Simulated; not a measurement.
Reactions of C₂H₇FGaNS (`C[N](C)[Ga]([F])[SH]`).

Program: an electronic-structure code. Geometries: PBE0-D4/def2-TZVP. ΔE: electronic, gas phase. CBS: MP2 limit from def2 TZ/QZ plus the TZ coupled-cluster correction, frozen cores. This one scheme is used for every species. Functionals use def2-TZVPP. For Ga outer-core shells are correlated without core-valence functions, which leaves a few kJ/mol of doubt a bond. Scalar relativity is left out up to krypton. One conformer a species, not always the lowest.

```tsv
reaction	CCSD(T)/CBS(def2) (kcal/mol)
`C[N](C)[Ga]([F])[SH]` → `[F][GaH][SH]` + `C=NC`	36.4
`C[N](C)[Ga]([F])[SH]` + H₂O → `C[N](C)[Ga]([OH])[SH]` + H–F	7.6
`C[N](C)[Ga]([F])[SH]` + H₂O → `C[N](C)[Ga]([OH])[F]` + H₂S	9.1
`C[N](C)[Ga]([F])[SH]` + `COB(F)F` → `C[O][Ga]([F])[SH]` + `CN(C)B(F)F`	0.2
`C[N](C)[Ga]([F])[SH]` + H₂S → `[F][Ga]([SH])[SH]` + `CNC`	?
```

Question: Fill in the missing values. (Estimate.)

Answer: The calculation gave: `C[N](C)[Ga]([F])[SH]` + H₂S → `[F][Ga]([SH])[SH]` + `CNC`: -10.3 kcal/mol.

Largest T1 diagnostic: 0.014, for `C[O][Ga]([F])[SH]`.

Wall times of runs on species here: PBE0-D4/def2-TZVP vibrational analysis (10 runs), 0.8 s to 3.2 min each. They ran on 2 to 4 threads of various AMD EPYC and Arm Neoverse processors (where recorded), plus one NVIDIA H100 GPU for one of the runs. Some shared hosts and GPUs; development build.
